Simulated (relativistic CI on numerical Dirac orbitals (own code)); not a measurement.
**What each ingredient does to the levels of Ds LXIX**

Base calculation: Dirac-Coulomb-Breit CI, KLI orbitals optimised for each configuration, model QED, unscaled Slater integrals.

Configuration list (outside the closed core [Ar] 3d10): 4s²4p⁶4d⁶, 4s²4p⁶4d⁵4f, 4s²4p⁵4d⁷, 4s²4p⁵4d⁶4f, 4s4p⁶4d⁷, 4s4p⁶4d⁶4f, 4s²4p⁶4d⁵5s, 4s²4p⁶4d⁴4f5s, 4s²4p⁶4d⁵5d, 4s²4p⁶4d⁵6s, 4s4p⁶4d⁶5s, 4p⁶4d⁸, 4p⁵4d⁹, 4p⁵4d⁸4f, 4s²4p⁶4d⁴5s², 4s²4p⁶4d³4f5s², 4s²4p⁵4d⁴4f5s², 4s4p⁶4d⁴4f5s². Double excitations out of closed p, d and f shells are left out; levels of such configurations are missing from the list, as are those of other unlisted configurations, and high levels can miss mixing partners.

Variants: (1) P86 correlation estimate; (2) only the first configuration. Shifts of the energy above 4s²4p⁶4d⁶ ³F4, in eV, for the lowest level and the first level of each name with at least 55 % of one term (blank where a level changes its place among those of its configuration and J or its character, or is not in the variant):

| Level | Base | Δ(1) | Δ(2) |
| --- | --- | --- | --- |
| 4s²4p⁶4d⁶ ³F4 | 0.000 | 0.000 | 0.000 |
| 4s²4p⁶4d⁶ ³P0 | 21.810 | -0.003 | -1.170 |
| 4s²4p⁶4d⁶ ³G5 | 142.219 | 0.000 | +0.236 |
| 4s²4p⁶4d⁶ ³H6 | 142.231 | +0.001 | +0.450 |
| 4s²4p⁶4d⁶ ³P1 | 159.781 | -0.002 | -0.531 |
| 4s²4p⁶4d⁶ ³F3 | 160.537 | -0.002 | -0.425 |
| 4s²4p⁶4d⁶ ⁵D2 | 276.821 | -0.002 | -0.469 |
| 4s²4p⁶4d⁶ ⁵D0 | 278.806 | -0.003 | -0.877 |
| 4s²4p⁶4d⁶ ³H5 | 283.868 | -0.001 | -0.064 |
| 4s²4p⁶4d⁶ ¹I6 | 286.166 | 0.000 | +0.129 |
| 4s²4p⁶4d⁶ ¹S0 | 330.841 | -0.005 | -1.588 |
| 4s²4p⁵4d⁷ ³P°0 | 459.972 | +0.252 |  |

At this charge energies of transitions that change n are usually good to better than 1 %, and those within a shell (Δn = 0) to a few per cent.

Ionisation energy from the two ground configurations alone: base 4964.96 eV; P86 correlation estimate 4967.32 eV. The NIST ASD value (theoretical) is 4960 eV.

LS names give the leading component of a level, which can be under half, so a name can repeat, a term be missing and a line seem to break the LS rules.

Time and hardware: 3 timed runs behind this needed 0.09 to 13 s of wall time each, on one thread of Intel Xeon Platinum 8375C (Ice Lake). The hosts were shared, so the times are rough.
